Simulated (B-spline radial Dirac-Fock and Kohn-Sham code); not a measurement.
Compton profile of U

System: neutral uranium, [Rn] 5f3 6d3 (not the ground configuration).

Calculated with a radial atomic solver, using the impulse approximation on Dirac-Fock densities. pz is in atomic units of momentum; subshell profiles are per electron, for a selection of subshells; open shells are spread over both j values by their weights.

| pz | J total | J 2s1/2 | J 4s1/2 | J 6d5/2 |
| --- | --- | --- | --- | --- |
| 0 | 11.99 | 0.0267 | 0.115 | 0.680 |
| 0.2 | 11.88 | 0.0267 | 0.115 | 0.674 |
| 0.3 | 11.68 | 0.0267 | 0.115 | 0.643 |
| 0.4 | 11.30 | 0.0267 | 0.114 | 0.574 |
| 0.5 | 10.79 | 0.0266 | 0.113 | 0.482 |
| 0.6 | 10.21 | 0.0266 | 0.112 | 0.385 |
| 0.8 | 9.010 | 0.0266 | 0.110 | 0.225 |
| 1 | 7.948 | 0.0266 | 0.107 | 0.123 |
| 1.2 | 7.100 | 0.0266 | 0.104 | 0.0644 |
| 1.4 | 6.465 | 0.0265 | 0.100 | 0.0328 |
| 1.6 | 5.997 | 0.0265 | 0.0959 | 0.0166 |
| 1.8 | 5.635 | 0.0264 | 0.0913 | 0.00885 |
| 2 | 5.328 | 0.0263 | 0.0865 | 0.00555 |
| 2.5 | 4.630 | 0.0262 | 0.0738 | 0.00404 |
| 3 | 3.963 | 0.0260 | 0.0609 | 0.00386 |
| 4 | 2.954 | 0.0254 | 0.0384 | 0.00207 |
| 5 | 2.415 | 0.0248 | 0.0232 | 0.000716 |
| 7 | 1.794 | 0.0231 | 0.0126 | 0.000252 |
| 10 | 1.088 | 0.0199 | 0.0115 | 0.000160 |
| 15 | 0.5373 | 0.0139 | 0.00364 | 2.30e-05 |
| 20 | 0.3079 | 0.00869 | 0.00124 | 1.76e-05 |
| 30 | 0.1241 | 0.00263 | 0.000850 | 7.86e-06 |
| 40 | 0.05968 | 0.000893 | 0.000228 | 2.07e-06 |
| 60 | 0.01962 | 0.000633 | 3.72e-05 | < 1e-6 |
| 100 | 0.004638 | 0.000335 | 2.33e-05 | < 1e-6 |

J(0) = 11.99. The 6p3/2 subshell gives the largest part, 15 %.

Mean momentum ⟨p⟩ by subshell (a.u.): 1s1/2 111, 2s1/2 39.6, 2p1/2 51.3, 2p3/2 41.3, 3s1/2 19.6, 3p1/2 23.3, 3p3/2 20.3, 3d3/2 24.4, 3d5/2 23.5, 4s1/2 10.5, 4p1/2 11.8, 4p3/2 10.6, 4d3/2 11.9, 4d5/2 11.5, 4f5/2 12.5, 4f7/2 12.3, 5s1/2 5.19, 5p1/2 5.58, 5p3/2 5.01, 5d3/2 5.06, 5d5/2 4.89, 5f5/2 3.54, 5f7/2 3.44, 6s1/2 2.17, 6p1/2 2.20, 6p3/2 1.88, 6d3/2 1.13, 6d5/2 1.06.
